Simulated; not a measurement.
`[SiH3]C[Te][SiH3]` and `[SiH3]C[Se][SiH3]` differ in one element.

PBE0-D4/def2-TZVP geometries, multiplicity 1. Each molecule was computed in one conformer, which needn't be the lowest.

Elements past krypton have def2 core potentials. Scalar relativity is left out up to krypton. Spin–orbit coupling is left out; it splits and shifts lone-pair levels of the heavy atoms by tenths of an eV.

| property | `[SiH3]C[Te][SiH3]` |
| --- | --- |
| LUMO energy (PBE/def2-TZVPP) / eV | -1.79 |
| HOMO–LUMO gap (PBE0/def2-TZVPP) / eV | 5.23 |
| HOMO energy (B3LYP/def2-TZVPP) / eV | -5.99 |
| HOMO energy (PBE/def2-TZVPP) / eV | -5.21 |
| LUMO energy (B3LYP/def2-TZVPP) / eV | -1.17 |
| HOMO–LUMO gap (PBE/def2-TZVPP) / eV | 3.42 |

Task: Give the same properties after the change, and the shifts. (Best estimate.)

Result: the program gave:
| property | `[SiH3]C[Se][SiH3]` | shift |
| --- | --- | --- |
| LUMO energy (PBE/def2-TZVPP) / eV | -1.29 | 0.50 |
| HOMO–LUMO gap (PBE0/def2-TZVPP) / eV | 6.20 | 0.97 |
| HOMO energy (B3LYP/def2-TZVPP) / eV | -6.40 | -0.41 |
| HOMO energy (PBE/def2-TZVPP) / eV | -5.53 | -0.32 |
| LUMO energy (B3LYP/def2-TZVPP) / eV | -0.63 | 0.54 |
| HOMO–LUMO gap (PBE/def2-TZVPP) / eV | 4.24 | 0.82 |

With PBE0 the HOMO falls by 0.42 eV and the LUMO rises by 0.55 eV, so the gap widens by about 0.97 eV. PBE moves the HOMO by -0.32 eV and ωB97M-V by -0.48 eV.

Positive LUMOs are unbound, so they and the gaps depend on the basis.

B3LYP here is the variant with VWN-RPA as its local correlation; programs differ in this.

Wall times of runs on species here (12 atoms): PBE0-D4/def2-TZVPP single point (2 runs), 3.7 to 4.4 s each; B97M-V/def2-TZVPP single point, 8 s; wB97M-V/def2-TZVPP single point (2 runs), 13 to 14 s each; PBE0-D4/def2-TZVP relaxation (2 runs), 26 to 80 s each; PBE0-D4/def2-TZVP vibrational analysis, 3 min. They ran on 4 threads of AMD EPYC 7B13. The hosts were shared, and the program was a development build.
